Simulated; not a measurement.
Coulomb parameter of the 6d shell of the dubnium ion Db2+ in the model configuration [Rn] 5f14 6d2 7s1, as a second difference U = [E(n + 0.5) + E(n - 0.5) - 2 E(n)] / (0.5)^2 with all orbitals relaxed. "Bare": the charge of the atom changes with n. "Screened": the 7s shell takes up the change at fixed total charge, which measures U(6d,6d) + U(7s,7s) - 2 U(6d,7s). Method: Dirac Kohn-Sham, LDA (Slater exchange, Perdew-Wang correlation), spin-unpolarised, spherical densities, finite nucleus; open shells are shared between the two j in proportion to 2j + 1; Fermi nuclear charge, rms radius 5.96 fm (estimated from 0.836 A^(1/3) + 0.57 fm); computed with a radial shooting solver on a logarithmic mesh with Libxc functionals.

case                   configuration  E - E(n) (eV)
start              [Rn] 5f14 6d2 7s1          0.000
bare +0.5        [Rn] 5f14 6d2.5 7s1         -8.340
bare -0.5        [Rn] 5f14 6d1.5 7s1         10.722
screened +0.5  [Rn] 5f14 6d2.5 7s0.5          1.033
screened -0.5  [Rn] 5f14 6d1.5 7s1.5         -0.943

U(bare) = 9.529 eV, U(screened by 7s) = 0.358 eV.

Run times: 5 timed runs behind this took 0.16 to 0.22 s of wall time each (median 0.19 s), on one thread (processor not recorded).
